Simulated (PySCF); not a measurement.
Isomers of C4H9ClF2Si, one GFN2-xTB conformer each. Single-point energies are computed at PBE0/pcSseg-1 (PySCF, gas phase, no added dispersion term), electronic only.

```tsv
SMILES	GFN2-xTB relative energy (kJ/mol)
C[Si](C)(C)C(F)(F)Cl	63.7
FC(F)(Cl)CCC[SiH3]	0.0
```

Conformers: `[F:1][C:2]([F:3])([Cl:4])[CH2:5][CH2:6][CH2:7][SiH3:8]` with F1–C2–C5–C6 -177°, C2–C5–C6–C7 177°, C5–C6–C7–Si8 180°.

Problem. What does PBE0/pcSseg-1 give for the same structures?

Solution. 
```csv
SMILES,PBE0/pcSseg-1 E (Eh),PBE0/pcSseg-1 (kJ/mol),GFN2-xTB (kJ/mol),point group
C[Si](C)(C)C(F)(F)Cl,-1106.54152,0.0,63.7,Cs
FC(F)(Cl)CCC[SiH3],-1106.50742,89.5,0.0,C1
```

GFN2-xTB puts FC(F)(Cl)CCC[SiH3] lowest instead. 

Problem. Which frontier levels, dipoles and rotational constants go with these structures?

Solution. 
```
              SMILES  HOMO (eV, PBE0/pcSseg-1)  LUMO (eV)  dipole (D)       A, B, C (MHz)
C[Si](C)(C)C(F)(F)Cl                     -8.45       0.69        3.16   1680, 1087, 996.8
  FC(F)(Cl)CCC[SiH3]                     -8.88       0.49        2.30  2794, 543.0, 509.4
```

Cost: of two timed runs behind this (PBE0/pcSseg-1 NMR shielding; inputs of 17 atoms), the shorter took 22 s of wall time and the longer 37 s, on one thread of Arm Neoverse V1 (where recorded). Some hosts were shared, so the times are rough.
